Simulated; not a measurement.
Reactions of CH5AlOSi, SMILES `[AlH2][CH]1O[SiH2]1`.

Program: an electronic-structure code. Geometries: PBE0-D4/def2-TZVP. ΔE: electronic, gas phase. CCSD(T)/CBS adds triple-zeta CCSD(T) − MP2 to the extrapolated MP2 energy (def2 sets, frozen cores). This one scheme is used for every species. Functionals use def2-TZVPP. def2 core potentials past Kr. For Br, I, Se outer-core shells are correlated without core-valence functions, which leaves a few kJ/mol of doubt a bond. Scalar relativity is left out up to krypton. Each species was taken in one conformer, which may not be the lowest. Close contacts that the SMILES don't draw, and that count in the energies: S···Al 2.50 Å in `[AlH2][CH](S)O[SiH3]`.

```
                                                                             reaction  CCSD(T)/CBS(def2) (kJ/mol)
                   `[AlH2][CH]1O[SiH2]1` + `ClCCI` → `[AlH2][CH2]CI` + `ClC1O[SiH2]1`                           ?
         `[AlH2][CH]1O[SiH2]1` + `CN(C)[SiH3]` → `C[N](C)[AlH2]` + `[SiH3]C1O[SiH2]1`                         -47
               `[AlH2][CH]1O[SiH2]1` + `N=C(O)Br` → `N=[C](O)[AlH2]` + `BrC1O[SiH2]1`                         -19
`[AlH2][CH]1O[SiH2]1` + `[SeH]C1C[SiH2]1` → `[AlH2][CH]1C[SiH2]1` + `[SeH]C1O[SiH2]1`                           ?
      `[AlH2][CH]1O[SiH2]1` + `NC(S)O[SiH3]` → `[AlH2][CH](S)O[SiH3]` + `NC1O[SiH2]1`                           0
                              `[AlH2][CH]1O[SiH2]1` + HCl → `ClC1O[SiH2]1` + `[AlH3]`                          67
```

Problem. Fill in the missing values. (An estimate is asked.)

Solution. The program gave: `[AlH2][CH]1O[SiH2]1` + `ClCCI` → `[AlH2][CH2]CI` + `ClC1O[SiH2]1`: +13.8 kJ/mol; `[AlH2][CH]1O[SiH2]1` + `[SeH]C1C[SiH2]1` → `[AlH2][CH]1C[SiH2]1` + `[SeH]C1O[SiH2]1`: -23.3 kJ/mol.

Largest T1 diagnostic: 0.015, for `N=[C](O)[AlH2]`.

Wall-clock times of runs on species here (2 to 13 atoms): PBE0-D4/def2-TZVPP single point (18 runs), 0.2 to 6.5 s each; PBE0-D4/def2-TZVP vibrational analysis (13 runs), 1.5 s to 5.2 min each. They ran on 2 to 4 threads of various AMD EPYC, Arm Neoverse and Intel Xeon processors (where recorded). Some hosts were shared, so the times are rough. The program was a development build.
